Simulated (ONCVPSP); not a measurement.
# LDA (Perdew-Wang 92) ONCV dataset for barium, scalar-relativistic all-electron reference.

The input file (ONCVPSP 4.0.1):

```
# ATOM AND REFERENCE CONFIGURATION
# atsym  z   nc   nv     iexc    psfile
  Ba 56.00    9    4  -001012      upf
#
#   n    l    f
    1    0    2.00
    2    0    2.00
    2    1    6.00
    3    0    2.00
    3    1    6.00
    3    2   10.00
    4    0    2.00
    4    1    6.00
    4    2   10.00
    5    0    2.00
    5    1    6.00
    6    0    1.50
    6    1    0.50
#
# PSEUDOPOTENTIAL AND OPTIMIZATION
# lmax
    2
#
#   l,   rc,      ep,       ncon, nbas, qcut
    0    2.90    0.00    4    7    3.20
    1    3.65    0.00    4    8    3.40
    2    3.20    0.14    3    6    2.70
#
# LOCAL POTENTIAL
# lloc, lpopt,  rc(5),   dvloc0
    4    4    1.95    3.00
#
# VANDERBILT-KLEINMAN-BYLANDER PROJECTORs
# l, nproj, debl
    0    2    3.80
    1    2    1.20
    2    3    1.10
#
# MODEL CORE CHARGE
# icmod, fcfact, rcfact
    4    0.60    0.00
#
# LOG DERIVATIVE ANALYSIS
# epsh1, epsh2, depsh
   -3.00    5.00    0.02
#
# OUTPUT GRID
# rlmax, drl
    6.00    0.01
#
# TEST CONFIGURATIONS
# ncnf
    4
# nvcnf
#   n    l    f
    4
    5    0    2.00
    5    1    6.00
    6    0    2.00
    6    1    0.00
#
    4
    5    0    2.00
    5    1    6.00
    6    0    1.00
    6    1    0.00
#
    4
    5    0    2.00
    5    1    6.00
    6    0    0.00
    6    1    0.00
#
    5
    5    0    2.00
    5    1    6.00
    6    0    0.00
    6    1    0.00
    5    2    1.00
#
```

Command:

```bash
oncvpsp.x < Ba.dat > Ba.out
```

Resulting log (shortened: citation, most of the input echo, consistency checks and plot data are left out):

```
ONCVPSP  (Optimized Norm-Conservinng Vanderbilt PSeudopotential)
scalar-relativistic version 4.0.1

#   n    l    f        energy (Ha)
    1    0    2.00    -1.3678636E+03
    2    0    2.00    -2.1626190E+02
    2    1    6.00    -1.9402771E+02
    3    0    2.00    -4.5649514E+01
    3    1    6.00    -3.8520819E+01
    3    2   10.00    -2.8138912E+01
    4    0    2.00    -8.9617722E+00
    4    1    6.00    -6.6598283E+00
    4    2   10.00    -3.3169032E+00
    5    0    2.00    -1.2640435E+00
    5    1    6.00    -7.1225566E-01
    6    0    1.50    -1.3477655E-01
    6    1    0.50    -5.6896392E-02

Reference configufation results
  iterations    25
  all-electron total energy (Ha)   -8.12927262D+03

Begin loop to  construct optimized pseudo wave functions
and semi-local pseudopoentials for all angular momenta

Calculating optimized projector #   1

 for l=   0

    Fraction of norm inside rc  0.975973
    Optimizing pswf for qcut=   3.20 a_B^-1,  ecut=   5.11 Ha
    Residual kinetic energy error=  9.72D-05 Ha

    Energy error per electron        Cutoff
         Ha          eV             Ha
         0.01000     0.27211        1.73
         0.00100     0.02721        2.69
         0.00010     0.00272        5.50
         0.00001     0.00027       14.12

Calculating optimized projector #   2

 for l=   0

    Fraction of norm inside rc  0.105201
    Optimizing pswf for qcut=   3.20 a_B^-1,  ecut=   5.11 Ha
    Residual kinetic energy error=  2.55D-04 Ha

    Energy error per electron        Cutoff
         Ha          eV             Ha
         0.01000     0.27211        1.48
         0.00100     0.02721        3.13
         0.00010     0.00272        8.22
         0.00001     0.00027       18.40

Calculating optimized projector #   1

 for l=   1

    Fraction of norm inside rc  0.981165
    Optimizing pswf for qcut=   3.40 a_B^-1,  ecut=   5.77 Ha
    Residual kinetic energy error=  6.14D-06 Ha

    Energy error per electron        Cutoff
         Ha          eV             Ha
         0.01000     0.27211        3.17
         0.00100     0.02721        4.12
         0.00010     0.00272        4.99
         0.00001     0.00027        5.80

Calculating optimized projector #   2

 for l=   1

    Fraction of norm inside rc  0.085590
    Optimizing pswf for qcut=   3.40 a_B^-1,  ecut=   5.77 Ha
    Residual kinetic energy error=  1.44D-06 Ha

    Energy error per electron        Cutoff
         Ha          eV             Ha
         0.01000     0.27211        2.19
         0.00100     0.02721        3.39
         0.00010     0.00272        4.44
         0.00001     0.00027        5.20

WARNING wellstate: moderately localized bound state found for n= 5 l=  2
WARNING scattering state with energy  0.05000000
WARNING will be used for the first projector

   Wellstate for l =  2  n =  6
     eigenvalue =   0.0500
     asymptotic potential =   0.5500
     half-point radius = 18.9902

   Wellstate for l =  2  n =  7
     eigenvalue =   1.1500
     asymptotic potential =   1.6500
     half-point radius =  5.7603

   Wellstate for l =  2  n =  8
     eigenvalue =   2.2500
     asymptotic potential =   2.7500
     half-point radius =  5.5315

Calculating optimized projector #   1

 for l=   2

    Fraction of norm inside rc  0.106848
    Optimizing pswf for qcut=   2.70 a_B^-1,  ecut=   3.63 Ha
    Residual kinetic energy error=  8.18D-04 Ha

    Energy error per electron        Cutoff
         Ha          eV             Ha
         0.01000     0.27211        2.27
         0.00100     0.02721        3.66
         0.00010     0.00272       10.52
         0.00001     0.00027       16.36

Calculating optimized projector #   2

 for l=   2

    Fraction of norm inside rc  0.219925
    Optimizing pswf for qcut=   2.70 a_B^-1,  ecut=   3.63 Ha
    Residual kinetic energy error=  2.43D-02 Ha

    Energy error per electron        Cutoff
         Ha          eV             Ha
         0.01000     0.27211        4.12
         0.00100     0.02721        8.05
         0.00010     0.00272       15.10
         0.00001     0.00027       17.56

Calculating optimized projector #   3

 for l=   2

    Fraction of norm inside rc  0.223075
    Optimizing pswf for qcut=   2.70 a_B^-1,  ecut=   3.63 Ha
    Residual kinetic energy error=  2.59D-01 Ha

    Energy error per electron        Cutoff
         Ha          eV             Ha
         0.01000     0.27211        5.12
         0.00100     0.02721        8.46
         0.00010     0.00272       22.03
         0.00001     0.00027       31.00

Construct Vanderbilt / Kleinmman-Bylander projectors

B matrix Hermiticity error, ll=   0
   1   2    6.6641E-05

  Orthonormal projector coefficients  8.2733E-01 -6.4970E-01

B matrix Hermiticity error, ll=   1
   1   2    2.3141E-05

  Orthonormal projector coefficients -7.7411E-01  5.0158E-01

B matrix Hermiticity error, ll=   2
   1   2    2.4101E-05
   1   3   -3.6275E-05
   2   3    6.5323E-05

  Orthonormal projector coefficients  1.6874E+00 -5.2790E-01 -3.0315E-01

Model core correction analysis
  based on d2Exc/dn_idn_j

d2excae - all-electron derivatives

   -2.307116D-02   -2.046420D-02   -2.069608D-03   -1.018173D-03
   -2.046420D-02   -2.066544D-02   -3.639736D-03   -1.411956D-03
   -2.069467D-03   -3.638962D-03   -2.275960D-02   -1.832202D-02
   -1.018197D-03   -1.411865D-03   -1.831032D-02   -2.341046D-02

d2excps - pseudofunction derivatives with no core correction

   -3.751578D-02   -2.559538D-02   -3.531227D-03   -1.481610D-03
   -2.559649D-02   -2.479893D-02   -4.077381D-03   -1.684072D-03
   -3.531689D-03   -4.076642D-03   -2.289703D-02   -1.835476D-02
   -1.481773D-03   -1.684008D-03   -1.834305D-02   -2.342942D-02

rms 2nd derivative error    4.210543E-03

rmatch, rhocmatch    1.2817    2.5859

Coarse scan for minimum error
  matrix elements: rms 2nd-derivative errors (mHa)
  column index : amplitude prefactor to rhocmatch
  row index : scale prefactor to rmatch

         1.500  2.000  2.500  3.000  3.500  4.000  4.500  5.000  5.500  6.000

  1.0    2.970  2.711  2.488  2.294  2.122  1.966  1.826  1.697  1.578  1.469
  1.1    2.703  2.389  2.120  1.886  1.678  1.492  1.324  1.171  1.031  0.904
  1.2    2.419  2.048  1.731  1.456  1.215  1.000  0.811  0.644  0.503  0.394
  1.3    2.123  1.695  1.333  1.024  0.762  0.549  0.405  0.364  0.430  0.548
  1.4    1.821  1.342  0.951  0.647  0.464  0.462  0.598  0.780  0.969  1.154
  1.5    1.525  1.018  0.661  0.533  0.657  0.885  1.130  1.368  1.593  1.803
  1.6    1.251  0.780  0.635  0.819  1.113  1.416  1.703  1.970  2.216  2.444
  1.7    1.030  0.732  0.899  1.249  1.613  1.954  2.267  2.553  2.815  3.054
  1.8    0.907  0.900  1.273  1.702  2.105  2.471  2.801  3.100  3.371  3.618
  1.9    0.916  1.183  1.667  2.141  2.569  2.951  3.292  3.597  3.873  4.123

Nelder-Mead iteration
 converged in  18 steps
amplitude prefactor, scale prefactor
    7.2416    1.1791

Optimized Teter model core charge

d2excps - pseudofunction derivatives with core correction

   -2.341269D-02   -1.990882D-02   -2.236844D-03   -1.057529D-03
   -1.990861D-02   -2.157021D-02   -3.634227D-03   -1.462848D-03
   -2.236694D-03   -3.633454D-03   -2.277055D-02   -1.831960D-02
   -1.057544D-03   -1.462758D-03   -1.830790D-02   -2.341352D-02

rms 2nd derivative error    3.178824E-04

Pseudoatom total energy  -26.109550

Diagnostic tests using Vanderbilt-Kleinman-Bylander pseudopotentials
  1 or more projectors used as specified by nproj input data

   l    rcore       rmatch      e in        delta e   norm test  slope test

   0   2.9086875   2.9970016  -1.2640435   0.0000004   1.0001059   1.0000987
   0   2.9086875   2.9970016  -0.1347765   0.0000004   1.0000113   1.0000088

   1   3.6510715   3.7619259  -0.7122557   0.0000004   1.0000543   1.0000513
   1   3.6510715   3.7619259  -0.0568964   0.0000002   1.0000093   1.0000073

   2   3.2008458   3.2980304   0.0500000  -0.0000397   0.9999979   0.9999979
   2   3.2008458   3.2980304   1.1500000   0.0000264   1.0001754   1.0001754
   2   3.2008458   3.2980304   2.2500000  -0.0000356   1.0001401   1.0001401

 Testing for bound ghosts
   n   l    E NL Schr. Eq   E Basis Diag.   E Cutoff

   1   0       -1.264043       -1.264018     22.60
   2   0       -0.134776       -0.126338     22.60

   2   1       -0.712255       -0.712235     22.92
   3   1       -0.056896       -0.049085     22.92

   3   2       -0.094357       -0.092907     25.45

 Testing for highly-localized positive-energy ghosts
       l    <radius>/rc     E Basis Diag.   E Cutoff

Test configuration 0

   n   l     f        eae           eps        diff
   1   0  2.0000-1367.86356724
   2   0  2.0000 -216.26190458
   2   1  6.0000 -194.02771237
   3   0  2.0000  -45.64951374
   3   1  6.0000  -38.52081935
   3   2 10.0000  -28.13891226
   4   0  2.0000   -8.96177216
   4   1  6.0000   -6.65982828
   4   2 10.0000   -3.31690321
   5   0  2.0000   -1.26404352   -1.26404308    4.40D-07
   5   1  6.0000   -0.71225566   -0.71225531    3.52D-07
   6   0  1.5000   -0.13477655   -0.13477613    4.13D-07
   6   1  0.5000   -0.05689639   -0.05689614    2.49D-07

    Total energies and differences
      AE_ref= -8.12927262D+03  AE_tst= -8.12927262D+03  dif=  0.00D+00
      PS_ref= -2.61095499D+01  PS_tst= -2.61095499D+01  dif= -1.42D-14
      PSP excitation error=  1.42D-14

Test configuration 1

   n   l     f        eae           eps        diff
   1   0  2.0000-1367.84131055
   2   0  2.0000 -216.23961750
   2   1  6.0000 -194.00544878
   3   0  2.0000  -45.62719053
   3   1  6.0000  -38.49850019
   3   2 10.0000  -28.11659038
   4   0  2.0000   -8.93952558
   4   1  6.0000   -6.63759955
   4   2 10.0000   -3.29471275
   5   0  2.0000   -1.24230778   -1.24202067    2.87D-04
   5   1  6.0000   -0.69107538   -0.69110242   -2.70D-05
   6   0  2.0000   -0.12301804   -0.12300567    1.24D-05

    Total energies and differences
      AE_ref= -8.12927262D+03  AE_tst= -8.12931106D+03  dif= -3.84D-02
      PS_ref= -2.61095499D+01  PS_tst= -2.61479765D+01  dif= -3.84D-02
      PSP excitation error= -6.35D-06

Test configuration 2

   n   l     f        eae           eps        diff
   1   0  2.0000-1368.05549131
   2   0  2.0000 -216.45359895
   2   1  6.0000 -194.21942472
   3   0  2.0000  -45.84105306
   3   1  6.0000  -38.71235993
   3   2 10.0000  -28.33046513
   4   0  2.0000   -9.15291753
   4   1  6.0000   -6.85091930
   4   2 10.0000   -3.50786454
   5   0  2.0000   -1.45324126   -1.45364276   -4.02D-04
   5   1  6.0000   -0.90012855   -0.90014641   -1.79D-05
   6   0  1.0000   -0.28740565   -0.28743329   -2.76D-05

    Total energies and differences
      AE_ref= -8.12927262D+03  AE_tst= -8.12910752D+03  dif=  1.65D-01
      PS_ref= -2.61095499D+01  PS_tst= -2.59444180D+01  dif=  1.65D-01
      PSP excitation error= -2.56D-05

Test configuration 3

   n   l     f        eae           eps        diff
   1   0  2.0000-1368.30718126
   2   0  2.0000 -216.70490986
   2   1  6.0000 -194.47072442
   3   0  2.0000  -46.09213091
   3   1  6.0000  -38.96343239
   3   2 10.0000  -28.58156747
   4   0  2.0000   -9.40308896
   4   1  6.0000   -7.10095369
   4   2 10.0000   -3.75758517
   5   0  2.0000   -1.69874207   -1.70067382   -1.93D-03
   5   1  6.0000   -1.14191239   -1.14210458   -1.92D-04

    Total energies and differences
      AE_ref= -8.12927262D+03  AE_tst= -8.12873390D+03  dif=  5.39D-01
      PS_ref= -2.61095499D+01  PS_tst= -2.55706378D+01  dif=  5.39D-01
      PSP excitation error= -1.93D-04

Test configuration 4

   n   l     f        eae           eps        diff
   1   0  2.0000-1367.98886425
   2   0  2.0000 -216.38366539
   2   1  6.0000 -194.14970312
   3   0  2.0000  -45.77182419
   3   1  6.0000  -38.64313394
   3   2 10.0000  -28.26095643
   4   0  2.0000   -9.08430065
   4   1  6.0000   -6.78231633
   4   2 10.0000   -3.43915748
   5   0  2.0000   -1.38760426   -1.39320898   -5.60D-03
   5   1  6.0000   -0.83907757   -0.84135987   -2.28D-03
   5   2  1.0000   -0.22359107   -0.22393010   -3.39D-04

    Total energies and differences
      AE_ref= -8.12927262D+03  AE_tst= -8.12908071D+03  dif=  1.92D-01
      PS_ref= -2.61095499D+01  PS_tst= -2.59175310D+01  dif=  1.92D-01
      PSP excitation error= -1.10D-04
```

The run took about 9.2 s on one core of a shared server CPU.
